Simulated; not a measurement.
The numbers below are computed, except where a source is named.
Problem. Ac+, configuration [Rn] 7s2 (the NIST ground configuration). Code: a radial shooting solver on a logarithmic mesh with Libxc functionals. Model: Dirac Kohn-Sham, PBE, spin-unpolarised, spherical densities, point nucleus. Some entries of the table are withheld. Estimate them.

| orbital | occ. | eigenvalue (hartree) | r(max) (bohr) | <1/r> (bohr^-1) |
|---|---|---|---|---|
| 1s1/2 | 2 | -3928.436 | (1) | 116.1 |
| 2s1/2 | 2 | -724.6246 | 0.05100 | 29.12 |
| 2p1/2 | 2 | -697.8124 | 0.03671 | 29.01 |
| 2p3/2 | 4 | -578.3246 | 0.04527 | 21.93 |
| 3s1/2 | 2 | -180.8467 | 0.1438 | 10.62 |
| 3p1/2 | 2 | -168.7117 | 0.1334 | 10.52 |
| 3p3/2 | 4 | -141.4261 | 0.1504 | 8.649 |
| 3d3/2 | 4 | -122.0472 | 0.1160 | 8.552 |
| 3d5/2 | 6 | -116.4215 | 0.1206 | 8.163 |
| 4s1/2 | 2 | -45.12089 | 0.3208 | 4.541 |
| 4p1/2 | 2 | -39.71817 | 0.3172 | 4.427 |
| 4p3/2 | 4 | -32.72897 | 0.3507 | 3.785 |
| 4d3/2 | 4 | -24.07618 | 0.3393 | 3.600 |
| 4d5/2 | 6 | -22.78128 | 0.3491 | 3.464 |
| 4f5/2 | 6 | -11.44380 | 0.3000 | 3.180 |
| 4f7/2 | 8 | -11.11767 | 0.3043 | 3.129 |
| 5s1/2 | 2 | -9.87348 | 0.6750 | 1.982 |
| 5p1/2 | 2 | -7.84332 | 0.6978 | 1.868 |
| 5p3/2 | 4 | -6.27625 | 0.7700 | 1.633 |
| 5d3/2 | 4 | -3.32477 | 0.8440 | 1.402 |
| 5d5/2 | 6 | -3.09803 | 0.8685 | 1.353 |
| 6s1/2 | 2 | -1.74188 | 1.464 | 0.8272 |
| 6p1/2 | 2 | -1.17727 | (2) | 0.7277 |
| 6p3/2 | 4 | -0.92637 | (3) | 0.6347 |
| 7s1/2 | 2 | (4) | 3.556 | 0.3196 |

Solution. 
(1) 1s1/2 r(max) (bohr): 0.008600
(2) 6p1/2 r(max) (bohr): 1.610
(3) 6p3/2 r(max) (bohr): 1.802
(4) 7s1/2 eigenvalue (hartree): -0.34023

Run time: the calculation behind this took 0.27 s (wall time) on one thread (processor not recorded).
